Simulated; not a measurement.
The astatine anion At-, [Rn], held by a Watson sphere: a shell of charge +1 at radius R that stands for the Madelung well of a crystal (potential energy -1/R inside, -1/r outside, in hartree with lengths in bohr). All-electron calculation, scalar-relativistic Kohn-Sham, PBE, spin-polarised, spherical densities, point nucleus. Program: a radial shooting solver on a logarithmic mesh with Libxc functionals. Response by self-consistent Sternheimer equations with the Hartree and adiabatic LDA kernel, the relativistic mass of each level held fixed and spin-orbit coupling left out. The sphere does not respond.

| R (bohr) | e(5d) (eV) | e(6s) (eV) | e(6p) (eV) | <r> 6p (bohr) | sum of <r^2> (bohr^2) | X-ray form factor at sin(theta)/lambda = 0.3 1/angstrom | alpha (bohr^3) |
|---|---|---|---|---|---|---|---|
| 2.7 | -39.090 | -19.521 | -7.167 | 2.643 | 84.88 | 63.636 | 44.77 |
| 3.06 | -38.746 | -19.070 | -6.857 | 2.688 | 86.68 | 63.656 | 49.01 |
| 4.71 | -37.432 | -17.469 | -5.356 | 2.815 | 92.43 | 63.696 | 70.02 |
| 5.46 | -36.904 | -16.907 | -4.780 | 2.841 | 93.83 | 63.699 | 78.15 |
| 6.47 | -36.296 | -16.280 | -4.140 | 2.861 | 94.98 | 63.701 | 86.80 |

Estimate the row for R = 5.93 bohr.

Answer. e(5d) (eV) -36.606; e(6s) (eV) -16.598; e(6p) (eV) -4.464; <r> 6p (bohr) 2.852; sum of <r^2> (bohr^2) 94.45; X-ray form factor at sin(theta)/lambda = 0.3 1/angstrom 63.700; alpha (bohr^3) 82.50.

Run times: 6 timed runs behind this took 0.58 to 0.65 s of wall time each (median 0.62 s), on one thread of Intel Xeon Platinum 8488C. The hosts were shared with other jobs.
